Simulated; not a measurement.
Task: Name a neutral molecule of B, C, F, O and H with HOMO energy (PBE/def2-TZVPP) between -5.60 and -5.30 eV and size of the dipole moment (B3LYP/def2-TZVPP) between 1.70 and 2.00 D (PBE0-D4/def2-TZVP geometry).

Result: `COB1OC=C1F` (-5.32 eV, 1.80 D); `B/C(O)=C(\O)F` (-5.42 eV, 1.74 D). Other molecules can fit too; these were computed, each in one conformer that needn't be the lowest.

B3LYP here is the variant with VWN-RPA as its local correlation; programs differ in this.

Wall-clock time of a run on species here: PBE0-D4/def2-TZVP vibrational analysis, 1.9 min. It ran on 4 threads (processor not recorded). Development build of the program.
